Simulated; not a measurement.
Reactions of C$_{2}$H$_{7}$BO, SMILES `CB(C)O`.

Gas-phase electronic energies from the program, PBE0-D4/def2-TZVP geometries. CBS: MP2 limit from def2 TZ/QZ plus the TZ coupled-cluster correction, frozen cores. This one scheme is used for every species, atoms too. Functionals use def2-TZVPP. B3LYP here is the variant with VWN-RPA as its local correlation; programs differ in this. No spin–orbit coupling; open shells (•) take unrestricted orbitals. Spin–orbit coupling would lower the free atoms: a little for B, C, O. For Mg outer-core shells are correlated without core-valence functions, so the limit isn't a true one: a few kJ/mol of doubt a bond, and 10 to 20 or more in all where bonds break to atoms. One conformer a species, not always the lowest.

```tsv
reaction	B3LYP-D4 (kJ/mol)	CCSD(T)/CBS(def2) (kJ/mol)
`CB(C)O` + CH₃SH → `CSB(C)O` + CH₄	-76	-75
`CB(C)O` + `N[SiH3]` → `CB(C)N[SiH3]` + H₂O	14	9
`CB(C)O` + `[F][Mg][SH]` → `C[S][Mg][F]` + `CBO`	76	79
`CB(C)O` → B• + 2 C• + 7 H• + O•	4395	4382
`CB(C)O` → `C[B]C`• + `[OH]`•	627	650
```

Largest T1 diagnostic: 0.014, for B•.

Wall-clock times of runs on species here: PBE0-D4/def2-TZVP vibrational analysis (12 runs), 0.8 s to 4.8 min each. They ran on 2 to 4 threads of various AMD EPYC, Arm Neoverse and Intel Xeon processors (where recorded). Some shared hosts; development build.
